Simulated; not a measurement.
The molybdenum ion Mo4+, 38 electrons, occupied as [Ar] 3d10 4s1.75 4p6 4d2 5d0.25 (fractional occupations, a model configuration). All-electron calculation, scalar-relativistic Kohn-Sham, SCAN, spin-polarised, spherical densities, finite nucleus; open shells are filled with parallel spins first (spin-orbit coupling, left out, can overturn this in heavy ions); meta-GGA in the generalised Kohn-Sham scheme; Fermi nuclear charge, rms radius 4.4091 fm. Program: a radial shooting solver on a logarithmic mesh with Libxc functionals.

Unscreened Slater integrals over Kohn-Sham orbitals (hartree). They are taken over the spin-up orbitals.

integral      value
F0(5d,5d)   0.24016
F2(5d,5d)   0.13004
F4(5d,5d)  0.089627
F0(5d,4d)   0.30338
F2(5d,4d)  0.080159
F4(5d,4d)  0.038116
G0(5d,4d)  0.021240
G2(5d,4d)  0.026551
G4(5d,4d)  0.021839
F0(5d,4p)   0.31224
F2(5d,4p)  0.068620
G1(5d,4p)  0.035875
G3(5d,4p)  0.026293
F0(5d,4s)   0.31546
G2(5d,4s)  0.033646
F0(4d,4d)   0.60630
F2(4d,4d)   0.31125
F4(4d,4d)   0.20617
F0(4d,4p)   0.66837
F2(4d,4p)   0.33683
G1(4d,4p)   0.42234
G3(4d,4p)   0.26039
F0(4d,4s)   0.68937
G2(4d,4s)   0.30984
F0(4p,4p)   0.75659
F2(4p,4p)   0.40150
F0(4p,4s)   0.78856
G1(4p,4s)   0.53849
F0(4s,4s)   0.82579

Derived for the open shells (J is the average intra-shell exchange parameter used in DFT+U). 4d: Racah B = F2/49 - 5 F4/441 = 0.004015 hartree, C = 35 F4/441 = 0.01636 hartree, C/B = 4.08, F4/F2 = 0.662, J = (F2 + F4)/14 = 0.03696 hartree. 5d: Racah B = F2/49 - 5 F4/441 = 0.001638 hartree, C = 35 F4/441 = 0.007113 hartree, C/B = 4.34, F4/F2 = 0.689, J = (F2 + F4)/14 = 0.01569 hartree.

The run behind this took 0.17 s of wall time on one thread (processor not recorded).
